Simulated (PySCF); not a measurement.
# `C=C1[C@@H]([SiH2]O)[C@H]1CC`, C$_{6}$H$_{12}$OSi

Geometry (Å), atoms numbered from 1 in this order:
```xyz
20

C     0.610    2.737    0.088
C     0.285    1.566   -0.397
C     0.722    0.276   -0.941
Si    1.725   -0.902    0.127
O     3.030   -1.166   -0.813
C    -0.753    0.581   -0.691
C    -1.523   -0.092    0.423
C    -2.138   -1.408   -0.043
H    -0.137    3.428    0.445
H     1.636    3.063    0.140
H     1.029    0.281   -1.983
H     1.055   -2.180    0.392
H     2.120   -0.296    1.402
H     3.738   -1.736   -0.530
H    -1.360    0.755   -1.577
H    -2.318    0.579    0.762
H    -0.854   -0.270    1.266
H    -1.362   -2.083   -0.394
H    -2.675   -1.890    0.770
H    -2.835   -1.232   -0.860
```

Theory: PySCF, TDDFT BHandHLYP/def2-SVPD circular dichroism and optical rotation, one conformer, gas phase. Geometry: GFN2-xTB.

The molecule is flexible and this is one conformer; a measurement averages over conformers. States above about 8.3 eV (minus the energy of the highest occupied orbital) lie near or above the ionisation threshold and depend on the basis.

(1) Draw the ECD and absorption spectra from the lowest 12 states, each a Gaussian of half-width 0.35 eV at 1/e height.

## Answers

(1) 
```csv
E (eV),λ (nm),Δε (L mol⁻¹ cm⁻¹),ε (L mol⁻¹ cm⁻¹)
6.20,200,+4.16,122
6.30,197,+8.64,270
6.40,194,+15.16,542
6.50,191,+22.34,1030
6.60,188,+27.25,1940
6.70,185,+26.50,3610
6.80,182,+18.20,6460
6.90,180,+3.42,10600
7.00,177,-13.91,15500
7.10,175,-28.71,19800
7.20,172,-37.01,21800
7.30,170,-37.53,20800
7.40,168,-31.76,17300
7.50,165,-22.65,12600
7.60,163,-12.96,8280
7.70,161,-4.20,5240
7.80,159,+3.60,3710
7.90,157,+11.43,3440
8.00,155,+20.24,3910
8.10,153,+29.64,4550
```
Δε uses R in velocity form, ε uses f in length form. Only the states computed contribute, so the short-wavelength end is incomplete.

The PySCF run behind this (20 atoms in its input) needed 1.7 min of wall time on one thread of Arm Neoverse V2, with a peak memory of 1.2 GiB. The host was shared with other jobs, which can slow a run.
